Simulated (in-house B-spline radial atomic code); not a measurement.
How numerical settings move a run on Lr³⁺, [Rn] 5f14. Computed with an all-electron radial atomic-structure program (B-spline basis): Dirac-Kohn-Sham BLYP, spherical fractional occupations, Fermi nucleus of rms radius 5.94651 fm.

Command:
```bash
python run_scf.py task.json out
```
Settings of the sound reference run:
```
Z                103
electrons        100
configuration    [Rn] 5f14
hamiltonian      dirac
method           b88,lyp
spin_polarised   False
nucleus          fermi
rms_radius       5.946506
mass_number      266
atomic_mass      266.1199
speed_of_light   137.036
knot_spacing     0.22
spline_order     8
gauss_points     12
box_radius       16.22
max_iterations   70
damping          0.5
damped_steps     3
diis_vectors     10
tolerance        1e-08
start            Thomas-Fermi
```

Time taken, with all properties: 0.99 s on 1 thread of AMD EPYC 9R45 96-Core Processor, on a shared host.

It converges in 10 iterations to -37726.482954 hartree, with 5f7/2 at -35.8051 eV. The other runs change the listed settings, some to values that make no sense; their results aren't properties of the atom or ion. Radii are in bohr (the nuclear one in fm), a minus after a letter asks for a j subshell, and «unchanged» means within 1e-8 hartree. The run stops when the residual is below 10 × tolerance × max(1, Z/10), or a noise floor if that is larger, and the energy moves by less than 1e-8 × √|E| hartree; so very loose and very tight tolerances often act alike.

```tsv
changed settings	outcome
tolerance = 1e-06	converged in 9 iterations, energy unchanged, 5f7/2 level -1.8e-04 eV
gauss_points = 5	converged in 10 iterations, energy -9.66e-06 hartree from the reference
gauss_points = 4	converged in 10 iterations, energy +1.91e-04 hartree from the reference, 5f7/2 level -3.7e-07 eV
knot_spacing = 1, spline_order = 10, max_iterations = 60, damping = 0.8, damped_steps = 30	converged in 33 iterations, energy +2.93e+02 hartree from the reference, 5f7/2 level -1.3e+01 eV (the program warns: 5f7/2 reaches the box edge; 2s1/2 reaches the box edge)
max_iterations = 12, damping = 0, tolerance = 1e-10, start = bare nucleus	not converged after 12 iterations, last residual 6.9e-04, last energy +1.54e-05 hartree from the reference
tolerance = 1e-13	converged in 11 iterations, energy unchanged, 5f7/2 level -3.2e-05 eV
diis_vectors = 0	converged in 18 iterations, energy unchanged, 5f7/2 level -2.4e-05 eV
gauss_points = 6	converged in 10 iterations, energy +4.49e-07 hartree from the reference
diis_vectors = 2	converged in 19 iterations, energy unchanged, 5f7/2 level -2.7e-05 eV
electrons = 108, configuration = [Rn] 5f14 8s2 8p6, max_iterations = 50	converged in 12 iterations to -37726.4237 hartree, a different physical problem (warning: 8s1/2 has a positive eigenvalue: unbound, held by the box)
method = hf, spin_polarised = True	stopped with error: spin polarisation is not served with the Dirac Hamiltonian
gauss_points = 16	converged in 10 iterations, energy unchanged
```

(1) What happens with diis_vectors = 4?

(2) What happens with box_radius = 0.65, max_iterations = 60, diis_vectors = 4?

(3) What happens with spline_order = 4, gauss_points = 3, first_knot = 9.71e-06, max_iterations = 50?

(4) What happens with gauss_points = 3?

Results:

(1) Converged in 10 iterations, energy unchanged, 5f7/2 level +1.9e-05 eV.

(2) Converged in 8 iterations, energy +1.89e+03 hartree from the reference, 5f7/2 level +1.7e+03 eV (the program warns: 5f7/2 has a positive eigenvalue: unbound, held by the box; 4d3/2 has a positive eigenvalue: unbound, held by the box).

(3) Converged in 10 iterations, energy +4.17e-02 hartree from the reference, 5f7/2 level -4.2e-03 eV.

(4) Converged in 10 iterations, energy +7.60e-02 hartree from the reference, 5f7/2 level -2.3e-04 eV.
